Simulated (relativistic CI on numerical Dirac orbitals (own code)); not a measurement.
**One change at a time: Ac⁵⁺**

Base calculation: Dirac-Coulomb-Breit CI, orbitals from a KLI potential per configuration, QED by a radiative potential, valence Slater integrals scaled by 0.85, P86 correlation energy added to each configuration.

Configuration list (outside the closed core [Xe] 4f14 5d10): 6s2.6p4, 6s.6p5, 6s2.6p3.6d, 6s2.6p3.5f, 6p6, 6s2.6p3.6f, 6s.6p4.6d, 6s2.6p3.7s, 6s2.6p3.6g, 6s2.6p2.5f.6d, 6s2.6p3.7p, 6s.6p4.6f, 6s2.6p2.6d2, 6s2.6p.6d3, 6s2.6p.5f.6d2, 6s2.6p.6d2.6f, 6s.6p2.6d3, 6s2.6p.6d2.7s. Double excitations out of closed p, d and f shells are left out; levels of such configurations are missing from the list, as are those of other unlisted configurations, and high levels can miss mixing partners. These lack a partner that the ground configuration has and come out too high: 6s2.6p3.6g, 6s2.6p3.7p, 6s.6p4.6f.

Variants: (1) valence Slater integrals scaled by 0.75; (2) Slater integrals left unscaled; (3) one mean potential for all configurations. Shifts of the energy above 6s2.6p4 3P_2, in cm⁻¹, for the lowest level and the first level of each name with at least 55 % of one term (blank where a level changes its place among those of its configuration and J or its character, or is not in the variant):

```tsv
Level	Base	Δ(1)	Δ(2)	Δ(3)
6s2.6p4 3P_2	0.0	0.0	0.0	0.0
6s2.6p4 3P_1	59565.8	+595.6	-907.8	-170.9
6s2.6p4 1D_2	66525.9	-96.4	+66.3	-141.6
6s2.6p3.5f 3H_6	218249.1	-1068.1	+1814.6	+46.5
6s2.6p3.5f 3D_2	219398.3	-1470.4	+2457.5	+130.1
6s2.6p3.5f 3D_1	219664.3		+2351.4	+132.7
6s2.6p3.5f 3F_3	222037.9	-1611.7	+2604.6	+116.3
6s2.6p3.5f 3P_1	224417.4	-2005.4	+3232.9	+86.2
6s2.6p3.5f 3P_0	225896.9	-2411.6	+3863.9	+119.6
6s2.6p3.5f 1G_4	228719.1	-2402.4	+3815.7	+119.2
6s2.6p3.6d 3G°_5	246822.0	+30.7	+76.9	+98.1
```

At this charge configurations can still be misplaced by up to about 7 % of their energy. Levels and lines within the n = 5 or 6 shells can be off by up to 10 % or somewhat more, and those that change n by about 2 %, since core polarisation is missing. Levels that differ in their count of f electrons can be misplaced by several ten thousand cm⁻¹, since the correlation energy of f electrons is missing or only estimated; rates across such gaps can be off by orders of magnitude.

Ionisation energy from the two ground configurations alone: base 68.22 eV; valence Slater integrals scaled by 0.75 68.2 eV; Slater integrals left unscaled 68.25 eV. The NIST ASD value (theoretical) is 67 eV.

LS names give the leading component of a level, which can be under half, so a name can repeat, a term be missing and a line seem to break the LS rules.

Cost: 4 timed runs behind this took 0.95 to 2.2 s of wall time each, on one thread of Intel Xeon 6975P-C (Granite Rapids). The hosts were shared, so the times are rough.
